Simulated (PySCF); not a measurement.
A species of formula C6H6O3 has this rotational fingerprint, computed with CAM-B3LYP/def2-SVPD in PySCF (dipole) on a GFN2-xTB geometry, gas phase:

| Quantity | Value |
| --- | --- |
| Rotational constants | A = 5005, B = 1049, C = 872.2 MHz |
| Dipole components | \|μa\| = 0.14 D, \|μb\| = 1.16 D, \|μc\| = 0.00 D |
| Inertial defect | -3.12 u·Å² |
| κ | -0.91 |

Question: Which structure is it? (One computed conformer of each.)
A. `[CH3:1][O:2][C:3](=[O:4])[c:5]1[cH:6][cH:7][o:8][cH:9]1` with C1–O2–C3–O4 0°, O2–C3–C5–C6 0° (methyl furan-3-carboxylate)
B. `[CH3:1][C:2](=[O:3])[O:4][c:5]1[cH:6][cH:7][cH:8][o:9]1` with C1–C2–O4–C5 180°, C2–O4–C5–C6 0°
C. `[CH3:1][O:2][C:3](=[O:4])[c:5]1[cH:6][cH:7][cH:8][o:9]1` with C1–O2–C3–O4 0°, O2–C3–C5–C6 180°

Answer: B. It is CC(=O)Oc1ccco1, a near-prolate asymmetric top, point group Cs. The candidates at the same level (rigid rotor, commonest isotopes):

```csv
SMILES,A (MHz),B (MHz),C (MHz),μa (D),μb (D),μc (D),Δ (u·Å²),point group,rotor
COC(=O)c1ccoc1,4716,1036,854.2,0.13,2.18,0.00,-3.17,Cs,near-prolate asymmetric top
CC(=O)Oc1ccco1,5005,1049,872.2,0.14,1.16,0.00,-3.12,Cs,near-prolate asymmetric top
COC(=O)c1ccco1,4583,1096,889.4,1.30,1.43,0.00,-3.17,Cs,asymmetric top
```

`COC(=O)c1ccco1` has A 8 % too low; `COC(=O)c1ccoc1` has A 6 % too low. In the right answer the mirror of this Cs structure is the ab plane, so μc vanishes by symmetry. No structure here is proved a minimum.

Time and hardware: 3 timed runs behind this (TDDFT CAM-B3LYP/def2-SVPD; inputs of 15 atoms) took 56 to 85 s of wall time each, on one thread (processor not recorded).
